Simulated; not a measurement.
`C#C[SiH](F)F` + `C=C[SiH2]S` → `C=C[SiH2]S[SiH](F)F` + `C#C`  (ligand exchange at the Si–C bond)

Program: an electronic-structure code. Geometries: PBE0-D4/def2-TZVP. ΔE: electronic, gas phase. CBS: MP2 limit from def2 TZ/QZ plus the TZ coupled-cluster correction, frozen cores. This one scheme is used for every species. Each species was taken in one conformer, which may not be the lowest.

`C#C[SiH](F)F`:

Cartesian coordinates in Å:
```
C 1.601 1.061 -0.444
C 0.620 0.410 -0.187
Si -0.838 -0.553 0.274
F -2.117 0.086 -0.403
F -0.686 -2.024 -0.287
H 2.468 1.636 -0.679
H -1.047 -0.615 1.727
```

`C=C[SiH2]S`:

Cartesian coordinates in Å:
```
C -1.247 -0.402 1.167
C -0.852 0.287 0.099
Si 0.941 0.571 -0.280
S 1.495 -0.237 -2.183
H -0.532 -0.822 1.870
H -2.296 -0.578 1.389
H -1.606 0.682 -0.579
H 1.737 -0.028 0.824
H 1.263 2.013 -0.419
H 1.098 -1.486 -1.887
```

`C=C[SiH2]S[SiH](F)F`:

```xyz
13

C     1.568    0.133    1.350
C     1.171   -0.741    0.428
Si   -0.562   -1.383    0.388
S    -1.586   -0.804   -1.428
Si   -1.122    1.241   -1.464
F    -1.199    1.872   -0.008
F     0.354    1.510   -1.976
H     2.581    0.523    1.376
H     0.892    0.502    2.115
H     1.879   -1.068   -0.330
H    -1.299   -0.876    1.570
H    -0.625   -2.865    0.331
H    -2.051    1.957   -2.352
```

`C#C`:

```xyz
4

C    -0.539   -0.040    0.258
C     0.539    0.040   -0.258
H    -1.497   -0.110    0.717
H     1.497    0.110   -0.717
```

| species | CCSD(T)/CBS(def2) energy (Eh) |
| --- | --- |
| `C#C[SiH](F)F` | -566.05448 |
| `C=C[SiH2]S` | -766.57455 |
| `C=C[SiH2]S[SiH](F)F` | -1255.41367 |
| `C#C` | -77.22717 |

Question: Work out ΔE.

Answer: ΔE = (-1255.41367) + (-77.22717) − (-566.05448) − (-766.57455) = -0.01181 Eh = -0.32 eV.

Largest T1 diagnostic among the species: 0.013.

In def2-TZVPP, CCSD(T) changes the Hartree–Fock value by −0.11 eV (the triples alone add −0.02 eV) and MP2 changes it by −0.14 eV. The D4 term adds −0.14 eV with B3LYP and −0.08 eV with PBE0; it sums over pairs of atoms, weighted by their polarisabilities, and B3LYP, whose exchange is more repulsive, gets the larger term.

B3LYP here is the variant with VWN-RPA as its local correlation; programs differ in this.

Wall-clock times of runs on species here (4 to 13 atoms): PBE0-D4/def2-TZVPP single point (4 runs), 0.4 to 4.7 s each on 2 threads, plus one NVIDIA H100 GPU for one of the runs; CCSD(T)/def2-TZVPP single point (4 runs), 1.1 s to 2 min each on 2 threads, plus one NVIDIA H100 GPU for one of the runs; PBE0-D4/def2-TZVP relaxation (4 runs), 2.4 to 46 s each on 2 threads, plus one NVIDIA H100 GPU for one of the runs; PBE0-D4/def2-TZVP vibrational analysis (3 runs), 6 s to 3.6 min each on 2 threads. They ran on AMD EPYC 7R13 or Arm Neoverse V1 (where recorded). Some hosts and some GPUs were shared, and the program was a development build.
